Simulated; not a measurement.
Harmonic frequencies (cm⁻¹) at PBE0-D4/def2-TZVP from the program: 65, 94, 112, 132, 216, 282, 371, 430, 546, 615, 774, 805, 862, 1158, 1184, 1218, 1483, 1495, 1500, 2322, 2337, 3041, 3115, 3150.

Each molecule was computed in one conformer, which needn't be the lowest.

(1) Which molecule is it?
A. `CO[SiH](Cl)C#N`
B. `C[SiH](Cl)N=C=O`
C. `C[SiH2]C#N`
D. `CO[SiH](N)F`

## Answers

(1) A.

Wall times of runs on species here: PBE0-D4/def2-TZVP vibrational analysis (4 runs), 87 s to 3 min each. They ran on 2 to 4 threads of AMD EPYC 7R13 or Arm Neoverse V1 (where recorded). Some shared hosts; development build.
